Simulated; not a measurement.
## One elementary step

Start structure (CH₁₀OSi₂, closed shell), relaxed at PBE0-D4/def2-TZVP:

```
14
angstrom
Si -1.7264 -0.2642 0.2651
C -0.7504 -1.4675 1.3077
H -1.7323 -0.6676 -1.1685
H -3.1448 -0.2074 0.7183
H -1.1699 1.1130 0.3599
H 1.0375 -0.3558 -1.9584
O 1.3160 -0.1165 -1.0735
Si 1.8350 1.4312 -0.8234
H -1.1800 -2.4699 1.2476
H -0.7522 -1.1608 2.3560
H 0.2822 -1.5091 0.9573
H 3.1547 1.6688 -1.4695
H 0.8685 2.4250 -1.3623
H 1.9623 1.5811 0.6440
```

The step: CH₆Si ([CH3][SiH3]) + SiH₄O ([OH][SiH3]) → Si₂H₆O ([SiH3][O][SiH3]) + CH₄; bonds formed: Si1–O7, C2–H6; bonds broken: Si1–C2, H6–O7. Program: an electronic-structure code. Basis: def2-TZVPP and def2-QZVPP. Cores are frozen in the correlated methods. Extrapolation: Hartree–Fock as exp(−7.88 √X), correlation as X^−2.97. Energies below are by CCSD(T) at an estimated basis limit (MP2 extrapolated from triple and quadruple zeta, plus CCSD(T) − MP2 in triple zeta).

Q: What are the electronic barrier and the energy of the step, from the start structure to the end structure? (To be estimated.)

A: The calculation gives: Barrier 2.073 eV; step energy -1.091 eV (downhill); reverse barrier, their difference, 3.164 eV. Barrier and step energy count from the start structure, the reverse barrier from the end structure.

The saddle point: One imaginary mode of 1248i cm⁻¹.
```csv
pair,start (Å),saddle (Å),end (Å)
Si1–O7,3.33,1.93,1.63
C2–H6,3.89,1.34,1.09
Si1–C2,1.87,2.15,4.27
H6–O7,0.96,1.24,2.68
```

Zero-point energy (harmonic, PBE0-D4): ZPE is 2.732 eV at the start and 2.647 eV at the saddle, so the barrier goes from 2.073 to 1.988 eV.

T1 diagnostic: at most 0.012.

Labels in which every atom is bracketed show which atoms are joined, not bond orders.

For scale, one of the runs: CCSD(T)/def2-TZVPP, 286 basis functions, launched by `dft run in.yaml --threads 8 --pin off --events-out ev --progress --plain --max-ram 19148MiB`. The run took 120 s on 8 CPU threads of an Arm Neoverse V1 (shared host), with 8.3 GiB of host memory at its peak.
